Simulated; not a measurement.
Computed with an electronic-structure code on PBE0-D4/def2-TZVP structures; ΔE is electronic, products minus reactants. CBS: MP2 limit from def2 TZ/QZ plus the TZ coupled-cluster correction, frozen cores. This one scheme is used for every species. DFT in def2-TZVPP. B3LYP here is the variant with VWN-RPA as its local correlation; programs differ in this. For Mg outer-core shells are correlated without core-valence functions, which leaves a few kJ/mol of doubt a bond. One conformer a species, not always the lowest.

`CB(F)[SiH3]` + `[OH][Mg][N]([SiH3])[SiH3]` → `[SiH3][O][Mg][N]([SiH3])[SiH3]` + `CBF`  (cleavage of the Si–B bond)

`CB(F)[SiH3]`:

```xyz
10

C    -1.052    0.635    1.025
B     0.319    0.555    0.291
F     1.250    1.468    0.565
Si    0.823   -0.864   -1.093
H    -1.247   -0.304    1.555
H    -1.123    1.465    1.731
H    -1.862    0.719    0.291
H     1.119   -0.221   -2.405
H    -0.271   -1.853   -1.297
H     2.044   -1.601   -0.662
```

`[OH][Mg][N]([SiH3])[SiH3]`:

Cartesian coordinates in Å:
```
O 0.761 -3.324 -0.526
Mg 0.355 -1.640 -0.247
N -0.038 0.217 0.028
Si -1.035 0.982 -1.131
Si 0.638 0.965 1.410
H 0.776 -4.270 -0.552
H -2.309 1.512 -0.565
H -0.366 2.107 -1.845
H -1.395 -0.051 -2.157
H 1.432 -0.079 2.137
H -0.383 1.492 2.361
H 1.564 2.088 1.087
```

`[SiH3][O][Mg][N]([SiH3])[SiH3]`:

Cartesian coordinates in Å:
```
Si 0.162 -0.401 3.879
O 0.099 -0.230 2.277
Mg 0.024 -0.047 0.504
N -0.057 0.145 -1.397
Si 1.365 -0.226 -2.272
Si -1.546 0.672 -2.053
H 0.585 0.867 4.543
H -1.169 -0.781 4.436
H 1.135 -1.462 4.271
H 1.913 0.930 -3.037
H 1.198 -1.357 -3.229
H 2.401 -0.635 -1.267
H -1.451 1.968 -2.783
H -2.483 0.872 -0.898
H -2.175 -0.316 -2.975
```

`CBF`:

```xyz
7

C    -0.035    0.257   -0.637
B     0.050   -0.317    0.804
F    -0.713   -1.339    1.168
H    -0.761   -0.251   -1.275
H     0.952    0.208   -1.111
H    -0.280    1.324   -0.596
H     0.788    0.117    1.647
```

Task: Is it downhill or uphill in electronic energy at CCSD(T)/CBS, and by how much? (An estimate is asked.)

Result: The calculation gave: Downhill: ΔE = -152.0 kJ/mol.

Task: What do these levels give: r2SCANh-D4, CAM-B3LYP-D4, B3LYP, HF/def2-TZVPP, SCS-MP2/def2-TZVPP, HF/CBS(def2)? (Estimate.)

Result: Computed: r2SCANh-D4 -143.8, CAM-B3LYP-D4 -149.8, B3LYP -147.0, HF/def2-TZVPP -174.7, SCS-MP2/def2-TZVPP -160.3, HF/CBS(def2) -178.2 kJ/mol.

Largest T1 diagnostic among the species: 0.013.

In def2-TZVPP, CCSD(T) changes the Hartree–Fock value by +25.4 kJ/mol (the triples alone add +3.0 kJ/mol) and MP2 changes it by +18.2 kJ/mol. From r2SCAN to r2SCAN0 (25 % exact exchange), in def2-TZVPP and without D4, ΔE moves by −4.6 kJ/mol. Leaving LDA and LC-ωPBE aside and taking each functional with its dispersion term where it has one, the values, not all of them listed here, spread over 34.8 kJ/mol, from BHLYP-D4 to PBE-D4.

Wall-clock times of runs on species here (7 to 15 atoms): LC-wPBE/def2-TZVPP single point (3 runs), 1.9 to 2.6 s each on 2 to 4 threads, plus one NVIDIA H100 GPU for one of the runs; PBE-D4/def2-TZVPP single point (4 runs), 1.8 to 3.3 s each on 2 to 4 threads, plus one NVIDIA H100 GPU for one of the runs; B3LYP-D4/def2-TZVPP single point (4 runs), 2.1 to 5.5 s each on 2 to 4 threads, plus one NVIDIA H100 GPU for one of the runs; PBE0-D4/def2-TZVP vibrational analysis (4 runs), 48 s to 2.4 min each on 2 to 4 threads, plus one NVIDIA H100 GPU for one of the runs. They ran on AMD EPYC 7R13 or Intel Xeon 6975P-C (where recorded). Some hosts and some GPUs were shared, so the times are rough. The program was a development build.
